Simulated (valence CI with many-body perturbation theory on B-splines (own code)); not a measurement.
## E1 line list for Cm⁸⁰⁺

Calculated by relativistic CI+MBPT: six valence electrons over a frozen Dirac-Fock core [Ne], a basis of 9 s, 9 p, 8 d, 6 f, 3 g, 1 h functions for each j, with the one-electron correlation potential Σ1, the two-electron term Σ2, the three-electron term Σ3, Breit, model QED; selected CI, second order for the rest, scaled by the run's own slope (own B-spline code, finite nucleus).

No measured spectrum was set against this ion. As an estimate, large intervals hold to a few tenths of a per cent, small ones and those within an open d or f shell to about a per cent. Among the levels kept, up to 1200 cm⁻¹ of a level comes from second order outside the variational space, and about a tenth of that is noise between levels of different J, which matters for small intervals.

Lines 51 to 100 of 187 in falling wavelength, among levels below 1939.5 eV, chosen from the strongest by gf and those to the six lowest levels. Wavelengths and rates use the calculated energies. Electric multipoles are in the length gauge with retardation, E1 and E2 with the static RPA response of the core. Weak lines are less certain than strong ones. Lines between different terms over intervals too small for the method are left out, as are lines whose strength nearly cancels. The highest levels of a list are the least certain.

Levels are named by their leading jj configuration (3d3/2^4 stands for four electrons in 3d with j = 3/2), which in mixed levels can hold well under half, so a name can repeat and another be missing. Letters in brackets count levels of one name in rising energy.

| λ vac (Å) | Upper | Lower | A (s⁻¹) | S (a.u.) with core polarisation | S without |
| --- | --- | --- | --- | --- | --- |
| 39.54 | (3s^2 3p1/2 3p3/2^2 3d3/2) J=3 [a] | (3s^2 3p1/2 3p3/2^3) J=2 | 8.07e+09 | 1.72e-03 | 1.74e-03 |
| 39.43 | (3s 3p1/2^2 3p3/2^2 3d3/2) J=1 [a] | (3s 3p1/2^2 3p3/2^3) J=2 | 4.67e+10 | 4.24e-03 | 4.29e-03 |
| 39.41 | (3s^2 3p1/2^2 3d3/2 3d5/2) J=2 | (3s^2 3p1/2^2 3p3/2 3d5/2) J=1 | 1.20e+10 | 1.82e-03 | 1.84e-03 |
| 39.35 | (3s 3p1/2^2 3p3/2^2 3d3/2) J=3 [b] | (3s^2 3p1/2 3p3/2^2 3d3/2) J=4 | 1.14e+11 | 2.40e-02 | 2.43e-02 |
| 39.35 | (3s^2 3p1/2^2 3p3/2 3d3/2) J=1 | (3s^2 3p1/2^2 3p3/2^2) J=0 | 1.22e+10 | 1.10e-03 | 1.12e-03 |
| 39.31 | (3s^2 3p1/2 3p3/2^2 3d3/2) J=2 [a] | (3s^2 3p1/2 3p3/2^3) J=1 | 5.55e+09 | 8.32e-04 | 8.42e-04 |
| 39.27 | (3s 3p1/2^2 3p3/2^2 3d3/2) J=1 [b] | (3s^2 3p1/2 3p3/2^2 3d3/2) J=2 [a] | 3.81e+10 | 3.41e-03 | 3.45e-03 |
| 39.20 | (3s^2 3p1/2^2 3d3/2 3d5/2) J=3 | (3s^2 3p1/2^2 3p3/2 3d5/2) J=3 | 7.52e+09 | 1.57e-03 | 1.58e-03 |
| 39.03 | (3s^2 3p1/2 3p3/2^2 3d3/2) J=0 | (3s^2 3p1/2 3p3/2^3) J=1 | 3.32e+10 | 9.74e-04 | 9.84e-04 |
| 38.52 | (3s 3p1/2^2 3p3/2^2 3d3/2) J=0 | (3s^2 3p1/2 3p3/2^2 3d3/2) J=1 [b] | 1.77e+11 | 4.99e-03 | 5.04e-03 |
| 38.43 | (3s 3p1/2^2 3p3/2^2 3d3/2) J=3 [a] | (3s 3p1/2^2 3p3/2^3) J=2 | 2.34e+10 | 4.58e-03 | 4.63e-03 |
| 38.41 | (3s 3p1/2^2 3p3/2^2 3d3/2) J=1 [c] | (3s^2 3p1/2 3p3/2^2 3d3/2) J=1 [b] | 1.86e+10 | 1.56e-03 | 1.57e-03 |
| 38.41 | (3s^2 3p1/2 3p3/2 3d3/2^2) J=2 | (3s^2 3p1/2 3p3/2^2 3d3/2) J=2 [a] | 4.65e+09 | 6.50e-04 | 6.58e-04 |
| 38.39 | (3s^2 3p1/2^2 3d3/2 3d5/2) J=1 | (3s^2 3p1/2^2 3p3/2 3d5/2) J=1 | 6.24e+09 | 5.22e-04 | 5.28e-04 |
| 38.30 | (3s 3p1/2^2 3p3/2^2 3d3/2) J=3 [b] | (3s^2 3p1/2 3p3/2^2 3d3/2) J=3 [a] | 1.14e+09 | 2.22e-04 | 2.24e-04 |
| 37.64 | (3s 3p1/2^2 3p3/2^2 3d3/2) J=1 [b] | (3s^2 3p1/2 3p3/2^2 3d3/2) J=1 [a] | 1.84e+10 | 1.45e-03 | 1.47e-03 |
| 37.59 | (3s 3p1/2^2 3p3/2^2 3d3/2) J=1 [c] | (3s^2 3p1/2 3p3/2^2 3d3/2) J=0 | 7.90e+09 | 6.21e-04 | 6.27e-04 |
| 37.56 | (3s^2 3p1/2^2 3p3/2 3d3/2) J=2 | (3s^2 3p1/2^2 3p3/2^2) J=2 | 1.88e+10 | 2.46e-03 | 2.48e-03 |
| 37.41 | (3s^2 3p1/2^2 3d3/2 3d5/2) J=2 | (3s^2 3p1/2^2 3p3/2 3d5/2) J=3 | 1.35e+10 | 1.74e-03 | 1.76e-03 |
| 37.38 | (3s 3p1/2^2 3p3/2^2 3d3/2) J=2 [b] | (3s^2 3p1/2 3p3/2^2 3d3/2) J=3 [a] | 1.74e+10 | 2.24e-03 | 2.27e-03 |
| 37.37 | (3s^2 3p1/2^2 3d3/2^2) J=2 | (3s^2 3p1/2^2 3p3/2 3d3/2) J=1 | 1.87e+10 | 2.41e-03 | 2.43e-03 |
| 37.33 | (3s^2 3p1/2^2 3d3/2^2) J=2 | (3s^2 3p1/2^2 3p3/2 3d3/2) J=3 | 1.59e+10 | 2.05e-03 | 2.07e-03 |
| 37.28 | (3s 3p1/2^2 3p3/2^2 3d3/2) J=2 [b] | (3s^2 3p1/2 3p3/2^2 3d3/2) J=1 [b] | 8.70e+09 | 1.11e-03 | 1.12e-03 |
| 36.82 | (3s^2 3p1/2^2 3d3/2 3d5/2) J=4 | (3s^2 3p1/2^2 3p3/2 3d5/2) J=3 | 8.25e+09 | 1.83e-03 | 1.85e-03 |
| 36.45 | (3s^2 3p1/2^2 3d3/2 3d5/2) J=3 | (3s^2 3p1/2^2 3p3/2 3d5/2) J=2 | 1.41e+10 | 2.35e-03 | 2.38e-03 |
| 36.18 | (3s^2 3p1/2^2 3p3/2 3d3/2) J=3 | (3s^2 3p1/2^2 3p3/2^2) J=2 | 6.96e+09 | 1.14e-03 | 1.15e-03 |
| 36.15 | (3s^2 3p1/2^2 3p3/2 3d3/2) J=1 | (3s^2 3p1/2^2 3p3/2^2) J=2 | 2.99e+10 | 2.09e-03 | 2.11e-03 |
| 36.09 | (3s^2 3p1/2 3p3/2^2 3d3/2) J=2 [b] | (3s^2 3p1/2 3p3/2^3) J=2 | 9.93e+09 | 1.15e-03 | 1.16e-03 |
| 35.97 | (3s^2 3p1/2^2 3d3/2^2) J=2 | (3s^2 3p1/2^2 3p3/2 3d3/2) J=2 | 2.20e+10 | 2.53e-03 | 2.55e-03 |
| 35.14 | (3s^2 3p1/2^2 3d3/2 3d5/2) J=3 | (3s^2 3p1/2^2 3p3/2 3d5/2) J=4 | 1.04e+10 | 1.56e-03 | 1.58e-03 |
| 34.89 | (3s^2 3p1/2 3p3/2 3d3/2^2) J=2 | (3s 3p1/2^2 3p3/2^3) J=2 | 2.56e+09 | 2.68e-04 | 2.71e-04 |
| 34.11 | (3s^2 3p1/2 3p3/2^2 3d3/2) J=3 [b] | (3s^2 3p1/2 3p3/2^3) J=2 | 3.42e+09 | 4.69e-04 | 4.74e-04 |
| 34.09 | (3s^2 3p1/2^2 3d3/2 3d5/2) J=1 | (3s^2 3p1/2^2 3p3/2 3d5/2) J=2 | 2.44e+10 | 1.43e-03 | 1.44e-03 |
| 33.99 | (3s 3p1/2^2 3p3/2^2 3d3/2) J=1 [c] | (3s 3p1/2^2 3p3/2^3) J=2 | 2.45e+09 | 1.42e-04 | 1.44e-04 |
| 33.82 | (3s 3p1/2^2 3p3/2^2 3d3/2) J=3 [b] | (3s 3p1/2^2 3p3/2^3) J=2 | 2.78e+09 | 3.71e-04 | 3.75e-04 |
| 33.69 | (3s^2 3p1/2^2 3d3/2^2) J=0 | (3s^2 3p1/2^2 3p3/2 3d3/2) J=1 | 7.87e+10 | 1.49e-03 | 1.50e-03 |
| 33.22 | (3s^2 3p1/2^2 3d3/2 3d5/2) J=4 | (3s^2 3p1/2^2 3p3/2 3d5/2) J=4 | 3.38e+10 | 5.51e-03 | 5.56e-03 |
| 33.10 | (3s 3p1/2^2 3p3/2^2 3d3/2) J=2 [b] | (3s 3p1/2^2 3p3/2^3) J=2 | 5.65e+09 | 5.06e-04 | 5.12e-04 |
| 32.82 | (3s^2 3p1/2 3p3/2^2 3d3/2) J=2 [c] | (3s^2 3p1/2 3p3/2^3) J=2 | 4.84e+09 | 4.23e-04 | 4.28e-04 |
| 31.02 | (3s^2 3p1/2 3p3/2^2 3d3/2) J=1 [c] | (3s^2 3p1/2 3p3/2^3) J=1 | 1.66e+10 | 7.33e-04 | 7.42e-04 |
| 30.48 | (3s^2 3p1/2 3p3/2^2 3d3/2) J=1 [d] | (3s^2 3p1/2 3p3/2^3) J=2 | 7.32e+09 | 3.07e-04 | 3.12e-04 |
| 21.75 | (3s^2 3p1/2 3p3/2^2 3d5/2) J=3 [a] | (3s^2 3p1/2 3p3/2^3) J=2 | 3.49e+09 | 1.24e-04 | 1.25e-04 |
| 20.87 | (3s^2 3p1/2 3p3/2^2 3d5/2) J=1 [a] | (3s^2 3p1/2 3p3/2^3) J=2 | 3.12e+11 | 4.21e-03 | 4.24e-03 |
| 20.50 | (3s^2 3p1/2^2 3d5/2^2) J=2 | (3s^2 3p1/2^2 3p3/2 3d5/2) J=1 | 6.14e+11 | 1.31e-02 | 1.32e-02 |
| 20.46 | (3s^2 3p1/2 3p3/2^2 3d5/2) J=1 [a] | (3s^2 3p1/2 3p3/2^3) J=1 | 1.92e+11 | 2.44e-03 | 2.46e-03 |
| 20.40 | (3s^2 3p1/2^2 3d5/2^2) J=4 | (3s^2 3p1/2^2 3p3/2 3d5/2) J=3 | 1.65e+12 | 6.24e-02 | 6.29e-02 |
| 20.36 | (3s^2 3p1/2 3p3/2^2 3d5/2) J=0 | (3s^2 3p1/2 3p3/2^3) J=1 | 4.91e+11 | 2.05e-03 | 2.07e-03 |
| 20.26 | (3s^2 3p1/2^2 3d3/2 3d5/2) J=3 | (3s^2 3p1/2^2 3p3/2 3d3/2) J=3 | 1.96e+11 | 5.62e-03 | 5.67e-03 |
| 20.18 | (3s^2 3p1/2^2 3p3/2 3d5/2) J=2 | (3s^2 3p1/2^2 3p3/2^2) J=2 | 7.46e+11 | 1.51e-02 | 1.53e-02 |
| 20.09 | (3s^2 3p1/2 3p3/2^2 3d5/2) J=2 [a] | (3s^2 3p1/2 3p3/2^3) J=2 | 1.81e+10 | 3.61e-04 | 3.65e-04 |

The run behind this took 6.9 min (wall time) on one thread of Intel Xeon at 2.3 GHz. The host was shared, so the time is rough.
